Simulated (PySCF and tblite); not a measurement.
Values are calculated unless marked as measured or tabulated.
System: C₆H₈N₂, numbered as in [cH:1]1[n:2][nH:3][cH:4][c:5]1[CH:6]1[CH2:7][CH2:8]1.

Motion: shift of H on N3 from N3 to N2. GFN2-xTB gives an electronic barrier of 45.7 kcal/mol and a reaction energy of -0.1 kcal/mol.

Tunnelling of the moving H, left out here, will speed the real process. In real samples such hydrogens mostly exchange between molecules or through solvent, far faster than by this path.

(1) What does PBE0/pcSseg-1 + D3(BJ), IEF-PCM acetonitrile give on PBE0-D3(BJ)/def2-SVP geometries?

(2) And the level of the geometries itself, PBE0-D3(BJ)/def2-SVP?

Programs: tblite and PySCF.

Results:

(1) A barrier of 51.1 kcal/mol, 5.4 above the tight-binding barrier (from unrounded values), a reaction energy of -0.2 kcal/mol and, with GFN2-xTB thermal terms, ΔG‡(298 K) = 47.1 kcal/mol and k = 3.5×10⁻²² s⁻¹ (2 equivalent paths).

(2) 50.7 kcal/mol.

Run time: the calculation behind this (16 atoms in its input) took 4.8 min (wall time) on one thread of Arm Neoverse V1, with a peak memory of 0.92 GiB. The host was shared with other jobs.
